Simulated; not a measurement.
The americium ion Am50+, configuration [Kr] 4d9.

All-electron calculation, scalar-relativistic Kohn-Sham, LB94 model potential, spin-polarised, spherical densities, finite nucleus; open shells are filled with parallel spins first (spin-orbit coupling, left out, can overturn this in heavy ions); Fermi nuclear charge, rms radius 5.9048 fm. Program: a radial shooting solver on a logarithmic mesh with Libxc functionals.

Energy parts (eV):
| part | energy |
|---|---|
| kinetic | 938191.08 |
| electron-nucleus | -1871528.53 |
| Hartree | 164788.57 |
(The LB94 potential has no energy functional, so no total or exchange-correlation energy is given.)

Orbitals (lengths in bohr, moments of r in powers of bohr; <r^-3> diverges for s and p1/2; r(max) is where P^2 peaks):
orbital  occ.  eigenvalue (eV)  <r^-3>    r(max)       <r^4>
1s down     1        -128250.5       -  0.007655   1.640e-07
1s up       1        -128250.4       -  0.007655   1.640e-07
2s up       1        -26305.52       -   0.04591  0.00002207
2s down     1        -26305.09       -   0.04590  0.00002206
2p up       3        -22061.63   54820   0.03958  0.00002072
2p down     3        -22061.28   54830   0.03958  0.00002072
3s up       1        -8525.600       -    0.1299   0.0007497
3s down     1        -8525.116       -    0.1299   0.0007498
3p up       3        -7349.917   13730    0.1332   0.0008996
3p down     3        -7349.502   13720    0.1332   0.0008997
3d up       5        -6391.965    1479    0.1090   0.0006849
3d down     5        -6391.061    1479    0.1090   0.0006851
4s up       1        -3770.276       -    0.2794     0.01188
4s down     1        -3768.275       -    0.2794     0.01187
4p up       3        -3352.805    4384    0.2962     0.01524
4p down     3        -3350.664    4387    0.2961     0.01524
4d up       5        -2976.663   464.1    0.2924     0.01612
4d down     4        -2974.655   464.7    0.2924     0.01612

The highest occupied level is 4d down at -2974.7 eV. The density falls to 0.001 e/bohr^3 at r = 0.86 bohr. For comparison, the ionisation energy in NIST's Atomic Spectra Database is 2946 eV (theoretical). In exact Kohn-Sham theory the highest level is minus the ionisation energy; the functional's error, spin-orbit coupling or QED terms that a run lacks, the filling of open shells and the uncertainty of a tabulated value can all part the two. Spin moment in Bohr magnetons: 1. The spin density at the nucleus is -21.32 e/bohr^3 (1s 3.63, 2s -39.32, 3s 55.05, 4s -40.68). Summed over all electrons, <r^2> = 2.169 bohr^2, which gives a Langevin (diamagnetic) susceptibility term of -1.72 x 10^-6 cm^3/mol.

Timing: the calculation behind this needed 0.24 s (wall time) on one thread (processor not recorded).
